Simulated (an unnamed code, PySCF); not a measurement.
C4H6, SMILES C1=CCC1.

Geometry optimised at B3LYP-D3(BJ)/def2-SVP.

Vertical ionisation energy (IE) and electron affinity (EA) in eV. Rows of orbital energies are one-electron estimates. Where ΔSCF, EOM or ADC give a negative EA the extra electron is unbound and the value depends on the basis.

| level | IE | EA |
|---|---|---|
| −ε(HOMO), −ε(LUMO), r2SCAN/def2-TZVP (PySCF) | [?] | [?] |
| −ε(HOMO), −ε(LUMO), PBE/def2-TZVP (PySCF) | 6.03 | 0.62 |
| ΔSCF, PBE0/def2-SVPD (unnamed code), final states of multiplicity 2 and 2 | 9.42 | -2.23 |
| ΔSCF, PBE/def2-SVPD (unnamed code), final states of multiplicity 2 and 2 | 9.44 | -2.04 |

### Question
Some entries are withheld; supply them. (An estimate is asked for; the answer gives what the named calculation found.)

### Answer

- −ε(HOMO), −ε(LUMO), r2SCAN/def2-TZVP (PySCF), IE: 6.20
- −ε(HOMO), −ε(LUMO), r2SCAN/def2-TZVP (PySCF), EA: 0.38

### Question
What vertical singlet–triplet gap does ΔSCF give with PBE0/def2-SVPD (unnamed code) and with PBE/def2-SVPD (unnamed code)? (Estimate from the structure and the level; the computed values follow.)

### Answer
4.14 and 4.31 eV (triplet above singlet where positive).
